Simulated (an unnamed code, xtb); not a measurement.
One start, two levels: Hf(OH)4, start shape: tetrahedral.

```xyz
9

Hf     0.0233     0.0091     0.0787
O      0.7578     1.5659     1.7173
H      0.9309     1.1877     2.5937
O     -0.3397     1.1386    -1.9806
H     -0.1617     2.0919    -1.9622
O     -2.0050    -0.9997     0.7972
H     -2.6035    -1.2705     0.0835
O      1.6803    -1.6684    -0.2193
H      1.7175    -2.0545    -1.1083
```
Charge 0, spin multiplicity 1.

With GFN2-xTB in xtb the first stationary point (first-order saddle, 119i cm⁻¹; Cs, probably held by the symmetry of the start) lies 272.3 kJ/mol below the start; after following the imaginary mode down by a further 5.97 kJ/mol, it keeps its four Hf–O and four O–H bonds, with Hf–O–H bent enough that H3, H5, H7 and H9 fall within the distance cutoff for a bond to Hf1, which is no true rearrangement; point group S4.

Question: What does B3LYP (VWN5)/def2-TZVP with def2 ECPs, restricted (unnamed code) give from the same start?

Answer: The same connectivity, with much wider Hf–O–H angles: the first stationary point (first-order saddle, 75i cm⁻¹; Cs, tetrahedral, probably held by the symmetry of the start) lies 497.2 kJ/mol below the start; after following the imaginary mode down by a further 0.14 kJ/mol, the intended bonds are there, in a shape that is tetrahedral; point group S4.
Bond lengths (Å): Hf1–O2 1.947, Hf1–O4 1.947, Hf1–O6 1.947, Hf1–O8 1.947, O2–H3 0.954, O4–H5 0.954, O6–H7 0.954, O8–H9 0.954; angles (°): O2–Hf1–O4 109.3, O2–Hf1–O6 109.3, O2–Hf1–O8 109.8, O4–Hf1–O6 109.8, O4–Hf1–O8 109.3, O6–Hf1–O8 109.3, Hf1–O2–H3 157.4, Hf1–O4–H5 157.2, Hf1–O6–H7 157.3, Hf1–O8–H9 157.3. Spin–orbit coupling is left out, which matters for heavy atoms. Bonds are judged by distance (1.2 times the sum of covalent radii, 1.32 for bridging hydrogen, 1.5 where pieces are held stiffly; atoms across a flat four-ring of two O, N, S or halogen bridges, and doubly bridged s-block atoms, are not joined).
